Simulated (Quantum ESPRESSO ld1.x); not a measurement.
Values are calculated unless marked as measured or tabulated.
Species: Th0.5+. Configuration: [Rn] 6d2 7s1.5 (fractional occupations, a model configuration). Level of theory: Dirac Kohn-Sham, PBEsol, spin-unpolarised, spherical densities, point nucleus; open shells fill j = l - 1/2 first (ld1.x of Quantum ESPRESSO 7.5).

Radial electron density D(r) = 4 pi r^2 rho(r):

r (bohr)   D(r) (e/bohr)
0.0006544          11.62
0.0007679          14.49
0.0009012          18.00
0.001049           22.03
0.001231           27.12
0.001445           33.21
0.001695           40.38
0.00199            48.72
0.002335           58.24
0.00274            68.88
0.003215           80.44
0.003743           91.96
0.004393           104.1
0.005155           115.7
0.006049           125.7
0.007099           133.2
0.008331           137.4
0.009776           137.8
0.01147            134.6
0.01336            129.5
0.01567            124.0
0.01839            121.1
0.02158            123.8
0.02533            133.2
0.02972            147.8
0.03488            163.1
0.04093            172.5
0.04765            171.4
0.05592            160.1
0.06562            145.7
0.07701            139.3
0.09037            146.6
0.1061             161.2
0.1245             166.9
0.146              152.2
0.17               125.3
0.1995             103.9
0.2341             103.6
0.2748             115.7
0.3224             117.1
0.3784             97.60
0.4441             68.63
0.5211             47.56
0.6066             39.19
0.7119             35.34
0.8354             29.39
0.9804             21.30
1.15               14.60
1.35               10.73
1.584              8.501
1.859              6.518
2.164              4.632
2.54               3.003
2.981              1.933
3.498              1.278
4.105             0.8231
4.817             0.4682
5.653             0.2182
6.634            0.08043
7.723            0.02440
9.063           0.005123
10.64          0.0007471

D(r) has 4 maxima, at r = 0.00917, 0.0436, 0.121, 0.302 bohr, and minima at 0.0187, 0.0770, 0.216 bohr, inside which lie 2.07, 10.97, 30.16 electrons.

The run behind this took 1.1 s of wall time on one thread of Intel Xeon at 2.6 GHz. The host was shared with other jobs.
